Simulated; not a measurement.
Spin states of [MnO]+, started linear. Each multiplicity (5, 7) was relaxed separately, from its own PBE0/def2-TZVP geometry; that of the quintet:

```xyz
2

Mn     0.0147     0.0033    -0.8679
O     -0.0147    -0.0033     0.8679
```

Charge 1. Energies are electronic, without zero-point terms. Runs at multiplicity 1, 3 are not shown (unconverged, doubtful or too high), so this orders the listed states alone. The multiplicity alone is fixed; the spatial state is the one that the search reached.

Results with frozen-core CCSD(T)/def2-TZVP (unrestricted):

```tsv
state	ΔE (kcal/mol)	<S²> of the reference	point group	bonding	Hessian
quintet	0.0	7.00	C∞v	same bonds	minimum
septet	9.6	12.02	C∞v	same bonds	minimum
```

- quintet: Bonds (Å): Mn1–O2 1.747.
- septet: Bonds (Å): Mn1–O2 1.857.

Frozen core orbitals: 6, fewer than the noble-gas cores hold.
quintet: <S²> of the reference determinant is 7.00 against 6.00 for a pure state, so the energy is that of a mixture of spin states.
